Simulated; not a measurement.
A set of 12 reactions (carbene extrusion), with CCSD(T)/CBS values in kJ/mol:

| reaction | ΔE |
| --- | --- |
| `C/C=C(\C)Cl` → `C=C(C)Cl` + `[CH2]` (triplet) | 440.6 |
| `C/C=C/C(=O)OCC` → `C=CC(=O)OCC` + `[CH2]` (triplet) | 448.0 |
| `O=C=NC[SiH3]` → `[CH2]` (triplet) + `O=C=N[SiH3]` | 303.2 |
| `CSC[SiH3]` → `CS[SiH3]` + `[CH2]` (triplet) | 372.4 |
| `CCCC(O)CC` → `[CH2]` (triplet) + `CCCC(C)O` | 435.9 |
| `CCB(C)N` → `[CH2]` (triplet) + `CB(C)N` | 424.6 |
| `C=C(F)[CH2][InH2]` → `C=[C](F)[InH2]` + `[CH2]` (triplet) | 461.1 |
| `FCCOC(F)F` → `FCOC(F)F` + `[CH2]` (triplet) | 413.3 |
| `CC(F)(F)OCF` → `FCOC(F)F` + `[CH2]` (triplet) | 467.9 |
| `FCCOC(F)F` → `COC(F)F` + `[CH]F` | 373.6 |
| `CNC(=N)[SiH3]` → `[CH2]` (triplet) + `N=C(N)[SiH3]` | 421.1 |
| `CC(C)(O)[SiH3]` → `[CH2]` (triplet) + `CC(O)[SiH3]` | 449.1 |

Isolated molecules relaxed with PBE0-D4/def2-TZVP; ΔE leaves out vibrations. CBS: MP2 limit from def2 TZ/QZ plus the TZ coupled-cluster correction, frozen cores. This one scheme is used for every species. Double bonds are as drawn, so ΔE can hold a change between cis and trans. Functionals use def2-TZVPP. B3LYP here is the variant with VWN-RPA as its local correlation; programs differ in this. Triplets are unrestricted, without spin–orbit coupling. def2 core potentials past Kr. For In outer-core shells are correlated without core-valence functions, which leaves a few kJ/mol of doubt a bond. Each species was taken in one conformer, which may not be the lowest.

(1) Give the mean, mean absolute and largest difference (level minus CCSD(T)/CBS, kJ/mol) for: PBE0-D4, B3LYP-D4, ωB97M-V, r2SCAN, PBE0, B3LYP, MP2/def2-TZVPP, CCSD/def2-TZVPP, CCSD(T)/def2-TZVPP, HF/def2-QZVPP, MP2/def2-QZVPP, SCS-MP2/def2-QZVPP, MP2/CBS(def2), CCSD/CBS(def2). (Best estimate.)

The largest T1 diagnostic in the set is 0.018, for `[CH]F` (customary mark 0.02).

CCSD(T)/CBS is a level of theory with its own doubt, and the functionals carry their triple-zeta basis error, so these figures describe this set and don't rank the functionals.

## Answers

(1) The program gave:
```csv
level,mean,mean absolute,largest
PBE0-D4,0.5,4.7,24.3
B3LYP-D4,-6.9,6.9,-10.9
ωB97M-V,2.5,2.5,4.4
r2SCAN,-20.3,23.5,-26.9
PBE0,-5.4,8.5,18.1
B3LYP,-17.7,17.7,-25.7
MP2/def2-TZVPP,3.0,3.8,21.0
CCSD/def2-TZVPP,-21.9,21.9,-25.1
CCSD(T)/def2-TZVPP,-10.9,10.9,-13.0
HF/def2-QZVPP,-142.3,142.3,-165.7
MP2/def2-QZVPP,9.3,9.3,23.5
SCS-MP2/def2-QZVPP,8.8,8.8,10.3
MP2/CBS(def2),13.9,13.9,26.0
CCSD/CBS(def2),-11.0,11.0,-14.6
```

Wall times of runs on species here (3 to 21 atoms): PBE0-D4/def2-TZVPP single point (24 runs), 0.5 to 6 s each on 2 to 4 threads, plus one NVIDIA H100 GPU for 4 of the runs; B97M-V/def2-TZVPP single point (23 runs), 1.1 to 16 s each on 2 to 4 threads, plus one NVIDIA H100 GPU for 3 of the runs; PBE0-D4/def2-TZVP relaxation (24 runs), 2.4 to 68 s each on 2 to 4 threads, plus one NVIDIA H100 GPU for 5 of the runs; PBE0-D4/def2-TZVP vibrational analysis (20 runs), 1.9 s to 4.7 min each on 2 to 4 threads, plus one NVIDIA H100 GPU for one of the runs. They ran on various AMD EPYC, Arm Neoverse and Intel Xeon processors (where recorded). Some hosts and some GPUs were shared, and the program was a development build.
